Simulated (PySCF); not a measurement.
# SbAt: frontier orbitals

PBE at R = 2.806 Å; basis Sb def2-SVP with ECP28, At def2-SVP with ECP60; scalar-relativistic core potentials; PySCF 2.14. State: ³Σ⁻ (triplet), unpaired electrons π ↑↑. Only the outer orbitals are listed, counted within each symmetry, core potentials removing the inner ones.

```json
{"spin": "α", "orbital": "7σ", "occ.": "1", "ε (eV)": "-19.17", "on Sb (%)": "4", "main shells (%)": "95 At s"}
{"spin": "α", "orbital": "8σ", "occ.": "1", "ε (eV)": "-13.65", "on Sb (%)": "91", "main shells (%)": "91 Sb s"}
{"spin": "α", "orbital": "9σ", "occ.": "1", "ε (eV)": "-7.81", "on Sb (%)": "42", "main shells (%)": "58 At p, 36 Sb p"}
{"spin": "α", "orbital": "5π", "occ.": "1", "ε (eV)": "-6.78", "on Sb (%)": "26", "main shells (%)": "73 At p, 26 Sb p"}
{"spin": "α", "orbital": "5π", "occ.": "1", "ε (eV)": "-6.78", "on Sb (%)": "26", "main shells (%)": "73 At p, 26 Sb p"}
{"spin": "α", "orbital": "6π", "occ.": "1", "ε (eV)": "-5.05", "on Sb (%)": "74", "main shells (%)": "74 Sb p, 26 At p"}
{"spin": "α", "orbital": "6π", "occ.": "1", "ε (eV)": "-5.05", "on Sb (%)": "74", "main shells (%)": "74 Sb p, 26 At p"}
{"spin": "α", "orbital": "10σ", "occ.": "0", "ε (eV)": "-2.91", "on Sb (%)": "65", "main shells (%)": "63 Sb p, 34 At p"}
{"spin": "α", "orbital": "11σ", "occ.": "0", "ε (eV)": "3.49", "on Sb (%)": "93", "main shells (%)": "82 Sb s"}
{"spin": "α", "orbital": "12σ", "occ.": "0", "ε (eV)": "5.11", "on Sb (%)": "78", "main shells (%)": "58 Sb p, 21 At d, 10 Sb d"}
{"spin": "β", "orbital": "7σ", "occ.": "1", "ε (eV)": "-19.07", "on Sb (%)": "3", "main shells (%)": "96 At s"}
{"spin": "β", "orbital": "8σ", "occ.": "1", "ε (eV)": "-12.61", "on Sb (%)": "88", "main shells (%)": "88 Sb s, 8 At p"}
{"spin": "β", "orbital": "9σ", "occ.": "1", "ε (eV)": "-7.49", "on Sb (%)": "39", "main shells (%)": "61 At p, 30 Sb p, 8 Sb s"}
{"spin": "β", "orbital": "5π", "occ.": "1", "ε (eV)": "-6.45", "on Sb (%)": "10", "main shells (%)": "90 At p, 9 Sb p"}
{"spin": "β", "orbital": "5π", "occ.": "1", "ε (eV)": "-6.45", "on Sb (%)": "10", "main shells (%)": "90 At p, 9 Sb p"}
{"spin": "β", "orbital": "6π", "occ.": "0", "ε (eV)": "-3.72", "on Sb (%)": "90", "main shells (%)": "90 Sb p, 10 At p"}
{"spin": "β", "orbital": "6π", "occ.": "0", "ε (eV)": "-3.72", "on Sb (%)": "90", "main shells (%)": "90 Sb p, 10 At p"}
{"spin": "β", "orbital": "10σ", "occ.": "0", "ε (eV)": "-2.44", "on Sb (%)": "69", "main shells (%)": "68 Sb p, 29 At p"}
```

Task: Which are the highest filled and the lowest empty level, where do they sit, and how wide is the gap?

Result: Highest filled α 6π at -5.05 eV (in %: 74 Sb p, 26 At p); lowest empty β 6π at -3.72 eV (in %: 90 Sb p, 10 At p); the gap at PBE is 1.33 eV. Both belong to one degenerate shell, split only by its one-sided filling, so this is no excitation gap.

* bond order (Mayer): 1.28
* ⟨S²⟩: 2.004
* charge on Sb (Mulliken, basis-dependent): 0.13
* charge on Sb (Löwdin, basis-dependent): 0.04
* dipole moment (positive dipole means Sb(−)At(+)): -0.88 D
* polarisability along the bond: 113.2 bohr³
* polarisability across the bond: 42.6 bohr³

Spin–orbit coupling is left out, which matters for elements this heavy, above all for dissociation energies. The state was picked by a PBE0 search and need not be the measured ground state.
